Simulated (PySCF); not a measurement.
The same groups moved round the core (quinoline methyl). Gas-phase values, no solvent. Strings in code marks are SMILES.

All values below come from PBE-D3(BJ)/def2-TZVP // B3LYP-D3(BJ)/def2-SVP in PySCF 2.14.0. All candidates: neutral, multiplicity 1. Excitations are Tamm–Dancoff values on a coarser integration grid. The basis has no diffuse functions, so Rydberg states are missing or too high.

```yaml
dipole_moment: 2.47 D
HOMO–LUMO gap: 3.41 eV
T1 excitation (TDA): 3.01 eV
```

### Question
Say which member has these values.
(A) `Cc1ccc2ccccc2n1`
(B) `Cc1ccnc2ccccc12`
(C) `Cc1cccc2cccnc12`
(D) `Cc1ccc2cccnc2c1`

### Answer
B, `Cc1ccnc2ccccc12`. The others give `Cc1ccc2ccccc2n1`: 1.67 D, 3.47 eV, 3.08 eV; `Cc1ccc2cccnc2c1`: 1.96 D, 3.44 eV, 3.04 eV; `Cc1cccc2cccnc12`: 1.46 D, 3.31 eV, 2.92 eV
